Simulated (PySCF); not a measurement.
PySCF job for CF3GeNO, SMILES [Ge]([F])([N]=C=O)([F])[F], PBE/def2-TZVP. Geometry: B3LYP-D3(BJ)/def2-SVP. This is a generated structure with no PubChem entry under its InChIKey; it may be hypothetical. Other conformers were not sampled.

```python
import numpy as np
from pyscf import gto, scf, dft, lo
from pyscf.data import radii
from pyscf.prop.polarizability import rks as pol

mol = gto.M(
    atom='''
    O    -0.07641494    3.44576243    0.00000001
    C     0.16560733    2.30797427   -0.00000002
    N     0.48917855    1.14126551   -0.00000007
    Ge    0.00703533   -0.56667912   -0.00000000
    F    -1.69669046   -0.74467972    0.00000024
    F     0.62436142   -1.36483079   -1.37982418
    F     0.62436182   -1.36483079    1.37982400
    ''',
    basis='def2-TZVP',
    charge=0,
    spin=0,
    symmetry=True,
    max_memory=1600,
    verbose=4,
)
mf = dft.RKS(mol, xc='pbe').density_fit(auxbasis='def2-universal-jkfit')
mf.grids.level = 3
mf.conv_tol = 1e-10
mf.max_cycle = 100
mf.kernel()
mf.analyze()

dm = mf.make_rdm1()
dma, dmb = (dm[0], dm[1]) if dm.ndim == 3 else (dm / 2, dm / 2)
S, Zs, sl = mol.intor('int1e_ovlp'), mol.atom_charges(), mol.aoslice_by_atom()[:, 2:]
def atom_sum(d, blocks=sl):
    return np.array([d[p0:p1].sum() for p0, p1 in blocks])
pop = {'Mulliken': (atom_sum(np.diag(dma @ S)), atom_sum(np.diag(dmb @ S)))}
for name, c in (('lowdin', lo.orth_ao(mol, 'lowdin', pre_orth_ao=None)), ('meta_lowdin', lo.orth_ao(mol, 'meta_lowdin'))):
    c = S @ c
    pop[name] = (atom_sum(np.diag(c.T @ dma @ c)), atom_sum(np.diag(c.T @ dmb @ c)))
orbo = mf.mo_coeff[:, mf.mo_occ > 0]
c = S @ lo.vec_lowdin(lo.iao.iao(mol, orbo), S)
ref = lo.iao.reference_mol(mol).aoslice_by_atom()[:, 2:]
pop['IAO'] = (atom_sum(np.diag(c.T @ dma @ c), ref), atom_sum(np.diag(c.T @ dmb @ c), ref))
for name, (a, b) in pop.items():
    print(name, 'charges', (Zs - a - b).round(4), 'spin', (a - b).round(4))
PS, RS = (dma + dmb) @ S, (dma - dmb) @ S
mayer = np.array([[(PS[a:b, c:d] * PS[c:d, a:b].T + RS[a:b, c:d] * RS[c:d, a:b].T).sum() for c, d in sl] for a, b in sl])
c = S @ lo.orth_ao(mol, 'lowdin', pre_orth_ao=None)
wa, wb = c.T @ dma @ c, c.T @ dmb @ c
wiberg = np.array([[2 * (wa[a:b, e:f]**2 + wb[a:b, e:f]**2).sum() for e, f in sl] for a, b in sl])
for i in range(mol.natm):
    for j in range(i):
        if max(mayer[i, j], wiberg[i, j]) > 0.1:
            print(f'bond order {mol.atom_symbol(j)}{j + 1}-{mol.atom_symbol(i)}{i + 1}: Mayer {mayer[i, j]:.3f}, Wiberg (Lowdin) {wiberg[i, j]:.3f}')
# multipoles about the centre of nuclear charge
Zn = np.array([gto.charge(mol.atom_pure_symbol(i)) for i in range(mol.natm)])
O = Zn @ mol.atom_coords() / Zn.sum()
R = mol.atom_coords() - O
with mol.with_common_orig(O):
    r, rr = mol.intor('int1e_r'), mol.intor('int1e_rr').reshape(3, 3, mol.nao, mol.nao)
dip = (Zs @ R - np.einsum('xij,ij->x', r, dma + dmb)) * 2.541746473
q2 = np.einsum('a,ax,ay->xy', Zs, R, R) - np.einsum('xyij,ij->xy', rr, dma + dmb)
quad = (1.5 * q2 - 0.5 * np.trace(q2) * np.eye(3)) * 1.3450342
print('dipole / D', dip.round(4), 'traceless quadrupole (Buckingham) / D A', quad.round(4))
# charges fitted to the electrostatic potential on shells of 1.4 to 2.0 van der Waals radii
rv = radii.VDW[Zn]
leb = dft.LebedevGrid.MakeAngularGrid(50)[:, :3]
pts = np.vstack([p for s in (1.4, 1.6, 1.8, 2.0) for i in range(mol.natm) for p in [mol.atom_coord(i) + s * rv[i] * leb]
                 for p in [p[(np.linalg.norm(p[:, None] - mol.atom_coords(), axis=2) >= s * rv - 1e-6).all(1)]]])
A = 1 / np.linalg.norm(pts[:, None] - mol.atom_coords(), axis=2)
V = A @ Zs - np.hstack([np.einsum('gij,ij->g', mol.intor('int1e_grids', grids=p), dma + dmb) for p in np.array_split(pts, 40)])
n = mol.natm
esp = np.linalg.solve(np.block([[A.T @ A, np.ones((n, 1))], [np.ones((1, n)), np.zeros((1, 1))]]), np.r_[A.T @ V, mol.charge])[:n]
print('ESP charges', esp.round(4))
p = pol.Polarizability(mf)
p.max_cycle_cphf = 60
try:
    alpha = p.polarizability()
except RuntimeError as err:
    print('polarisability failed:', err)
```

Output:

```
PySCF version 2.14.0

[INPUT] verbose = 4
[INPUT] num. atoms = 7
[INPUT] num. electrons = 80
[INPUT] charge = 0
[INPUT] spin (= nelec alpha-beta = 2S) = 0
[INPUT] symmetry True subgroup None
[INPUT] Mole.unit = angstrom
[INPUT] Symbol           X                Y                Z      unit          X                Y                Z       unit  Magmom
[INPUT]  1 O     -0.076414940000   3.445762430000   0.000000010000 AA   -0.144403308425   6.511547283016   0.000000018897 Bohr   0.0
[INPUT]  2 C      0.165607330000   2.307974270000  -0.000000020000 AA    0.312952497920   4.361439272843  -0.000000037795 Bohr   0.0
[INPUT]  3 N      0.489178550000   1.141265510000  -0.000000070000 AA    0.924413485512   2.156679249312  -0.000000132281 Bohr   0.0
[INPUT]  4 Ge     0.007035330000  -0.566679120000   0.000000000000 AA    0.013294846896  -1.070868337310   0.000000000000 Bohr   0.0
[INPUT]  5 F     -1.696690460000  -0.744679720000   0.000000240000 AA   -3.206280287562  -1.407240721318   0.000000453534 Bohr   0.0
[INPUT]  6 F      0.624361420000  -1.364830790000  -1.379824180000 AA    1.179872086545  -2.579156399474  -2.607489800253 Bohr   0.0
[INPUT]  7 F      0.624361820000  -1.364830790000   1.379824000000 AA    1.179872842435  -2.579156399474   2.607489460102 Bohr   0.0

nuclear repulsion = 583.120871095544
point group symmetry = Cs
symmetry origin: [-2.59837341e-09  2.12594191e-09  2.36215714e-10]
symmetry axis x: [1.00000000e+00 1.17769168e-09 4.66988560e-08]
symmetry axis y: [ 1.17769169e-09 -1.00000000e+00 -2.78913499e-10]
symmetry axis z: [-4.66988560e-08 -2.78913524e-10  1.00000000e+00]
num. orbitals of irrep A' = 147
num. orbitals of irrep A" = 87
number of shells = 82
number of NR pGTOs = 376
number of NR cGTOs = 234
basis = def2-TZVP
ecp = {}


******** <class 'pyscf.df.df_jk.DFSymAdaptedRKS'> ********
method = DFSymAdaptedRKS
initial guess = minao
damping factor = 0
level_shift factor = 0
DIIS = <class 'pyscf.scf.diis.CDIIS'>
diis_start_cycle = 1
diis_space = 8
diis_damp = 0
SCF conv_tol = 1e-10
SCF conv_tol_grad = None
SCF max_cycles = 100
direct_scf = False
XC library pyscf.dft.libxc version 7.1.2
    S. Lehtola, C. Steigemann, M. J. T. Oliveira, and M. A. L. Marques,  SoftwareX 7, 1–5 (2018)
XC functionals = pbe
    J. P. Perdew, K. Burke, and M. Ernzerhof,  Phys. Rev. Lett. 77, 3865 (1996)
    J. P. Perdew, K. Burke, and M. Ernzerhof,  Phys. Rev. Lett. 78, 1396 (1997)
    J. P. Perdew, K. Burke, and M. Ernzerhof,  Phys. Rev. Lett. 77, 3865 (1996)
    J. P. Perdew, K. Burke, and M. Ernzerhof,  Phys. Rev. Lett. 78, 1396 (1997)
radial grids:
    Treutler-Ahlrichs [JCP 102, 346 (1995); DOI:10.1063/1.469408] (M4) radial grids

becke partition: Becke, JCP 88, 2547 (1988); DOI:10.1063/1.454033
pruning grids: <function nwchem_prune>
grids dens level: 3
symmetrized grids: True
atomic radii adjust function: <function treutler_atomic_radii_adjust>
small_rho_cutoff = 0
Freeze 0 electrons in irreps []
    80 free electrons in irreps A' A"
Set gradient conv threshold to 1e-05
Initial guess from minao.
tot grids = 105528
init E= -2544.45582626788
HOMO (A") = -0.344226558977901  LUMO (A') = -0.0917211430328139  gap/eV = 6.87102
cycle= 1 E= -2543.85644104366  delta_E= 0.599  |g|= 1.58  |ddm|= 2.89
HOMO (A") = -0.235249519943168  LUMO (A') = -0.0837773477661159  gap/eV = 4.12177
cycle= 2 E= -2541.89625673552  delta_E= 1.96  |g|=  3.8  |ddm|= 2.67
HOMO (A") = -0.272372438236388  LUMO (A') = -0.0768029201588904  gap/eV = 5.32172
cycle= 3 E= -2544.00614009391  delta_E= -2.11  |g|= 0.974  |ddm|= 2.17
HOMO (A") = -0.308963903595433  LUMO (A') = -0.0976533032832663  gap/eV = 5.75005
cycle= 4 E= -2544.18860355247  delta_E= -0.182  |g|= 0.236  |ddm|= 0.584
HOMO (A") = -0.313700210366719  LUMO (A') = -0.0951819265430988  gap/eV = 5.94619
cycle= 5 E= -2544.19687516745  delta_E= -0.00827  |g|= 0.122  |ddm|= 0.164
HOMO (A") = -0.311806983514252  LUMO (A') = -0.0985988186730538  gap/eV = 5.80169
cycle= 6 E= -2544.19929220295  delta_E= -0.00242  |g|= 0.0275  |ddm|= 0.0712
HOMO (A") = -0.310079833668993  LUMO (A') = -0.0969252529120116  gap/eV = 5.80023
cycle= 7 E= -2544.19943825686  delta_E= -0.000146  |g|= 0.0137  |ddm|= 0.0205
HOMO (A") = -0.31061392856639  LUMO (A') = -0.0965185504733979  gap/eV = 5.82583
cycle= 8 E= -2544.19946975902  delta_E= -3.15e-05  |g|= 0.00228  |ddm|= 0.00717
HOMO (A") = -0.310542921285077  LUMO (A') = -0.0967443904976229  gap/eV = 5.81775
cycle= 9 E= -2544.19947073145  delta_E= -9.72e-07  |g|= 0.00053  |ddm|= 0.00197
HOMO (A") = -0.310590685176187  LUMO (A') = -0.0967491659793983  gap/eV = 5.81892
cycle= 10 E= -2544.19947076944  delta_E= -3.8e-08  |g|= 0.000331  |ddm|= 0.000429
HOMO (A") = -0.31058657575295  LUMO (A') = -0.096746159934183  gap/eV = 5.81889
cycle= 11 E= -2544.19947078511  delta_E= -1.57e-08  |g|= 0.000109  |ddm|= 0.000196
HOMO (A") = -0.310575991860389  LUMO (A') = -0.0967421006536171  gap/eV = 5.81872
cycle= 12 E= -2544.19947078678  delta_E= -1.67e-09  |g|= 3.59e-05  |ddm|= 6.86e-05
[...]
pop of  1 C 4pz           0.00013
pop of  1 C 3dxy          0.00467
pop of  1 C 3dyz          0.00568
pop of  1 C 3dz^2         0.00060
pop of  1 C 3dxz          0.00021
pop of  1 C 3dx2-y2       0.00235
pop of  1 C 4dxy          0.00041
pop of  1 C 4dyz          0.00032
pop of  1 C 4dz^2         0.00008
pop of  1 C 4dxz          0.00004
pop of  1 C 4dx2-y2       0.00015
pop of  1 C 4f-3          0.00242
pop of  1 C 4f-2          0.00017
pop of  1 C 4f-1          0.00186
pop of  1 C 4f+0          0.00057
pop of  1 C 4f+1          0.00020
pop of  1 C 4f+2          0.00076
pop of  1 C 4f+3          0.00216
pop of  2 N 1s            1.99989
pop of  2 N 2s            1.29514
pop of  2 N 3s            0.00589
pop of  2 N 4s            0.00163
pop of  2 N 5s            0.00019
pop of  2 N 2px           1.45418
pop of  2 N 2py           1.22752
pop of  2 N 2pz           1.46000
pop of  2 N 3px           0.00473
pop of  2 N 3py           0.00354
pop of  2 N 3pz           0.00494
pop of  2 N 4px           0.00055
pop of  2 N 4py           0.00186
pop of  2 N 4pz           0.00031
pop of  2 N 3dxy          0.00185
pop of  2 N 3dyz          0.00034
pop of  2 N 3dz^2         0.00202
pop of  2 N 3dxz          0.00106
pop of  2 N 3dx2-y2       0.00372
pop of  2 N 4dxy          0.00032
pop of  2 N 4dyz          0.00026
pop of  2 N 4dz^2         0.00023
pop of  2 N 4dxz          0.00008
pop of  2 N 4dx2-y2       0.00033
pop of  2 N 4f-3          0.00079
pop of  2 N 4f-2          0.00001
pop of  2 N 4f-1          0.00061
pop of  2 N 4f+0          0.00032
pop of  2 N 4f+1          0.00010
pop of  2 N 4f+2          0.00038
pop of  2 N 4f+3          0.00087
pop of  3 Ge 1s           1.99998
pop of  3 Ge 2s           1.99964
pop of  3 Ge 3s           1.99883
pop of  3 Ge 4s           0.80935
pop of  3 Ge 5s           0.01532
pop of  3 Ge 6s           0.00107
pop of  3 Ge 2px          1.99995
pop of  3 Ge 2py          1.99995
pop of  3 Ge 2pz          1.99995
pop of  3 Ge 3px          1.99975
pop of  3 Ge 3py          1.99975
pop of  3 Ge 3pz          1.99976
pop of  3 Ge 4px          0.46175
pop of  3 Ge 4py          0.53411
pop of  3 Ge 4pz          0.46126
pop of  3 Ge 5px          0.01751
pop of  3 Ge 5py          0.01365
pop of  3 Ge 5pz          0.01773
pop of  3 Ge 6px          0.00017
pop of  3 Ge 6py          0.00028
pop of  3 Ge 6pz          0.00016
pop of  3 Ge 3dxy         1.99928
pop of  3 Ge 3dyz         1.99914
pop of  3 Ge 3dz^2        1.99928
pop of  3 Ge 3dxz         1.99942
pop of  3 Ge 3dx2-y2      1.99908
pop of  3 Ge 4dxy         0.00779
pop of  3 Ge 4dyz         0.00739
pop of  3 Ge 4dz^2        0.00740
pop of  3 Ge 4dxz         0.00809
pop of  3 Ge 4dx2-y2      0.00665
pop of  3 Ge 5dxy         0.00286
pop of  3 Ge 5dyz         0.00208
pop of  3 Ge 5dz^2        0.00181
pop of  3 Ge 5dxz         0.00262
pop of  3 Ge 5dx2-y2      0.00129
pop of  3 Ge 6dxy         0.00049
pop of  3 Ge 6dyz         0.00058
pop of  3 Ge 6dz^2        0.00055
pop of  3 Ge 6dxz         0.00043
pop of  3 Ge 6dx2-y2      0.00103
pop of  3 Ge 4f-3         0.00175
pop of  3 Ge 4f-2         0.00058
pop of  3 Ge 4f-1         0.00100
pop of  3 Ge 4f+0         0.00268
pop of  3 Ge 4f+1         0.00084
pop of  3 Ge 4f+2         0.00272
pop of  3 Ge 4f+3         0.00109
pop of  4 F 1s            1.99995
pop of  4 F 2s            1.87319
pop of  4 F 3s            0.00264
pop of  4 F 4s            0.00043
pop of  4 F 5s            0.00004
pop of  4 F 2px           1.70756
pop of  4 F 2py           1.92705
pop of  4 F 2pz           1.92540
pop of  4 F 3px           0.00037
pop of  4 F 3py           0.00138
pop of  4 F 3pz           0.00122
pop of  4 F 4px           0.00066
pop of  4 F 4py           0.00012
pop of  4 F 4pz           0.00012
pop of  4 F 3dxy          0.00157
pop of  4 F 3dyz          0.00004
pop of  4 F 3dz^2         0.00091
pop of  4 F 3dxz          0.00153
pop of  4 F 3dx2-y2       0.00263
pop of  4 F 4dxy          0.00023
pop of  4 F 4dyz          0.00001
pop of  4 F 4dz^2         0.00017
pop of  4 F 4dxz          0.00022
pop of  4 F 4dx2-y2       0.00049
pop of  4 F 4f-3          0.00005
pop of  4 F 4f-2          0.00000
pop of  4 F 4f-1          0.00000
pop of  4 F 4f+0          0.00002
pop of  4 F 4f+1          0.00004
pop of  4 F 4f+2          0.00003
pop of  4 F 4f+3          0.00007
pop of  5 F 1s            1.99995
pop of  5 F 2s            1.87145
pop of  5 F 3s            0.00252
pop of  5 F 4s            0.00045
pop of  5 F 5s            0.00004
pop of  5 F 2px           1.89658
pop of  5 F 2py           1.88153
pop of  5 F 2pz           1.78042
pop of  5 F 3px           0.00106
pop of  5 F 3py           0.00124
pop of  5 F 3pz           0.00061
pop of  5 F 4px           0.00019
pop of  5 F 4py           0.00024
pop of  5 F 4pz           0.00047
pop of  5 F 3dxy          0.00070
pop of  5 F 3dyz          0.00204
pop of  5 F 3dz^2         0.00190
pop of  5 F 3dxz          0.00161
pop of  5 F 3dx2-y2       0.00057
pop of  5 F 4dxy          0.00011
pop of  5 F 4dyz          0.00036
pop of  5 F 4dz^2         0.00031
pop of  5 F 4dxz          0.00027
pop of  5 F 4dx2-y2       0.00009
pop of  5 F 4f-3          0.00001
pop of  5 F 4f-2          0.00004
pop of  5 F 4f-1          0.00006
pop of  5 F 4f+0          0.00003
pop of  5 F 4f+1          0.00004
pop of  5 F 4f+2          0.00003
pop of  5 F 4f+3          0.00001
pop of  6 F 1s            1.99995
pop of  6 F 2s            1.87145
pop of  6 F 3s            0.00252
pop of  6 F 4s            0.00045
pop of  6 F 5s            0.00004
pop of  6 F 2px           1.89658
pop of  6 F 2py           1.88153
pop of  6 F 2pz           1.78042
pop of  6 F 3px           0.00106
pop of  6 F 3py           0.00124
pop of  6 F 3pz           0.00061
pop of  6 F 4px           0.00019
pop of  6 F 4py           0.00024
pop of  6 F 4pz           0.00047
pop of  6 F 3dxy          0.00070
pop of  6 F 3dyz          0.00204
pop of  6 F 3dz^2         0.00190
pop of  6 F 3dxz          0.00161
pop of  6 F 3dx2-y2       0.00057
pop of  6 F 4dxy          0.00011
pop of  6 F 4dyz          0.00036
pop of  6 F 4dz^2         0.00031
pop of  6 F 4dxz          0.00027
pop of  6 F 4dx2-y2       0.00009
pop of  6 F 4f-3          0.00001
pop of  6 F 4f-2          0.00004
pop of  6 F 4f-1          0.00006
pop of  6 F 4f+0          0.00003
pop of  6 F 4f+1          0.00004
pop of  6 F 4f+2          0.00003
pop of  6 F 4f+3          0.00001
 [note: PySCF takes these on meta-Lowdin orbitals]
 ** Mulliken atomic charges  **
charge of    0O =     -0.28193
charge of    1C =      0.48137
charge of    2N =     -0.47368
charge of    3Ge =      1.61220
charge of    4F =     -0.44813
charge of    5F =     -0.44491
charge of    6F =     -0.44491
Dipole moment(X, Y, Z, Debye):  0.19124,  0.54228, -0.00000
Mulliken charges [-0.1306  0.2266 -0.2226  0.9721 -0.2845 -0.2805 -0.2805] spin [0. 0. 0. 0. 0. 0. 0.]
lowdin charges [ 0.2444 -0.3481  0.0198  0.264  -0.0637 -0.0582 -0.0582] spin [0. 0. 0. 0. 0. 0. 0.]
meta_lowdin charges [-0.2819  0.4814 -0.4737  1.6122 -0.4481 -0.4449 -0.4449] spin [0. 0. 0. 0. 0. 0. 0.]
IAO charges [-0.2959  0.5231 -0.5514  1.7263 -0.4686 -0.4667 -0.4667] spin [0. 0. 0. 0. 0. 0. 0.]
bond order O1-C2: Mayer 2.183, Wiberg (Lowdin) 2.879
bond order O1-N3: Mayer 0.212, Wiberg (Lowdin) 0.312
bond order C2-N3: Mayer 1.982, Wiberg (Lowdin) 2.453
bond order C2-Ge4: Mayer 0.064, Wiberg (Lowdin) 0.271
bond order N3-Ge4: Mayer 1.042, Wiberg (Lowdin) 1.235
bond order Ge4-F5: Mayer 1.079, Wiberg (Lowdin) 1.551
bond order Ge4-F6: Mayer 1.098, Wiberg (Lowdin) 1.560
bond order Ge4-F7: Mayer 1.098, Wiberg (Lowdin) 1.560
dipole / D [ 0.1912  0.5423 -0.    ] traceless quadrupole (Buckingham) / D A [[ 1.7308  1.1289  0.    ]
 [ 1.1289 -3.8847 -0.    ]
 [ 0.     -0.      2.1539]]
ESP charges [-0.2973  0.5769 -0.4672  0.9592 -0.2669 -0.2523 -0.2523]
Isotropic polarizability 45.0773487516
Polarizability anisotropy 30.7053208196
```

Self-consistency was reached.

Cost: around 2.1 core-minutes (rough).
